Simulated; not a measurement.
Neutral radon, 86 electrons, occupied as [Rn].

All-electron calculation, Dirac Kohn-Sham, PBE, spin-unpolarised, spherical densities, point nucleus. Program: a radial shooting solver on a logarithmic mesh with Libxc functionals.

Energy parts (hartree):
total: -23621.3445
kinetic: 28041.5355
electron-nucleus: -60234.1011
Hartree: 8995.6340
exchange-correlation: -424.4129

Orbitals (lengths in bohr, moments of r in powers of bohr; r(max) is where P^2 peaks; r(90%) holds 90 % of the orbital's charge):
| orbital | occ. | eigenvalue (hartree) | r(90%) | r(max) | <r^4> |
|---|---|---|---|---|---|
| 1s1/2 | 2 | -3618.168 | 0.0277 | 0.009112 | 2.778e-07 |
| 2s1/2 | 2 | -658.1761 | 0.0984 | 0.05362 | 0.00003899 |
| 2p1/2 | 2 | -633.0686 | 0.0857 | 0.03889 | 0.00002274 |
| 2p3/2 | 4 | -531.9448 | 0.0982 | 0.04708 | 0.00003892 |
| 3s1/2 | 2 | -161.3793 | 0.240 | 0.1510 | 0.001397 |
| 3p1/2 | 2 | -150.0307 | 0.231 | 0.1403 | 0.001201 |
| 3p3/2 | 4 | -127.1578 | 0.255 | 0.1568 | 0.001780 |
| 3d3/2 | 4 | -108.8144 | 0.229 | 0.1213 | 0.001149 |
| 3d5/2 | 6 | -104.0281 | 0.236 | 0.1257 | 0.001290 |
| 4s1/2 | 2 | -38.46219 | 0.511 | 0.3379 | 0.02963 |
| 4p1/2 | 2 | -33.46713 | 0.517 | 0.3347 | 0.03081 |
| 4p3/2 | 4 | -27.71807 | 0.567 | 0.3674 | 0.04452 |
| 4d3/2 | 4 | -19.65816 | 0.583 | 0.3569 | 0.04928 |
| 4d5/2 | 6 | -18.58764 | 0.599 | 0.3666 | 0.05480 |
| 4f5/2 | 6 | -8.06799 | 0.635 | 0.3187 | 0.07015 |
| 4f7/2 | 8 | -7.80929 | 0.644 | 0.3230 | 0.07411 |
| 5s1/2 | 2 | -7.37598 | 1.09 | 0.7207 | 0.6234 |
| 5p1/2 | 2 | -5.56891 | 1.16 | 0.7492 | 0.7970 |
| 5p3/2 | 4 | -4.36786 | 1.28 | 0.8229 | 1.187 |
| 5d3/2 | 4 | -1.78497 | 1.56 | 0.9208 | 2.619 |
| 5d5/2 | 6 | -1.62269 | 1.62 | 0.9476 | 3.004 |
| 6s1/2 | 2 | -0.79787 | 2.70 | 1.650 | 23.29 |
| 6p1/2 | 2 | -0.38002 | 3.31 | 1.885 | 53.00 |
| 6p3/2 | 4 | -0.24947 | 3.89 | 2.146 | 101.0 |

The highest occupied level is 6p3/2 at -6.788 eV. For comparison, the ionisation energy in NIST's Atomic Spectra Database is 10.749 eV (measured). In exact Kohn-Sham theory the highest level is minus the ionisation energy, but local and semilocal functionals leave it too shallow, through self-interaction and a potential that decays too fast; potentials with the right tail come closer. Summed over all electrons, <r^2> = 76.47 bohr^2, which gives a Langevin (diamagnetic) susceptibility term of -60.6 x 10^-6 cm^3/mol.

The run behind this took 0.25 s (wall time) on one thread (processor not recorded).
